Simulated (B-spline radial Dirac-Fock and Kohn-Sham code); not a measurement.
# Cm: eigenvalues, ΔSCF and the reference

System: the Cm atom, configuration [Rn] 5f8 7s2 (not the ground configuration).

The density-functional columns are spherical, spin-unpolarised Dirac-Kohn-Sham results without Breit or QED terms: −ε is minus the orbital energy of the initial state and ΔSCF the difference of two total energies. The reference in the last column comes from multi-electron Dirac-Fock with separately optimised hole states, Breit and Lamb-shift corrections added in first order. All numbers are from a radial atomic solver, in eV; a selection of levels is shown. For the 1s level of heavy atoms much of the gap between ΔSCF and the reference is the Breit and QED part, -855.9 eV here; for other levels the error of the functional can be larger.

| level | LDA −ε | LDA ΔSCF | Dirac-Fock |
| --- | --- | --- | --- |
| K (1s) | 128264.7 | 129089.7 | 128232.9 |
| L1 (2s) | 24352.2 | 24509.9 | 24534.9 |
| L2 (2p1/2) | 23554.1 | 23763.4 | 23655.2 |
| L3 (2p3/2) | 18820.0 | 18976.8 | 18972.8 |
| M1 (3s) | 6229.9 | 6275.7 | 6348.1 |
| M2 (3p1/2) | 5858.0 | 5908.3 | 5949.5 |
| M3 (3p3/2) | 4755.2 | 4796.9 | 4849.5 |
| M4 (3d3/2) | 4160.8 | 4212.1 | 4229.7 |
| M5 (3d5/2) | 3942.3 | 3990.9 | 4014.7 |
| N1 (4s) | 1624.5 | 1643.4 | 1694.2 |
| N2 (4p1/2) | 1453.3 | 1472.3 | 1511.6 |
| N3 (4p3/2) | 1159.3 | 1176.1 | 1216.2 |
| N4 (4d3/2) | 885.5 | 902.6 | 927.1 |
| N5 (4d5/2) | 832.3 | 848.7 | 873.5 |
| N6 (4f5/2) | 471.4 | 488.8 | 491.1 |
| N7 (4f7/2) | 457.0 | 474.1 | 477.1 |
| O1 (5s) | 366.8 | 375.5 | 392.4 |
| O2 (5p1/2) | 297.7 | 306.2 | 317.4 |
| O3 (5p3/2) | 224.1 | 231.7 | 245.2 |
| O4 (5d3/2) | 122.4 | 129.5 | 132.9 |
| O5 (5d5/2) | 111.4 | 118.4 | 122.1 |
| O6,7 (5f) | 3.15 | 8.65 | 5.48 |
| P1 (6s) | 52.46 | 57.86 | 60.17 |
| P2 (6p1/2) | 32.29 | 37.39 | 36.24 |
| P3 (6p3/2) | 20.89 | 25.55 | 24.52 |
| Q1 (7s) | 4.11 | 6.72 | 5.06 |

Values without a named source are computed, but for edge energies of neutral atoms, which are taken from tables.
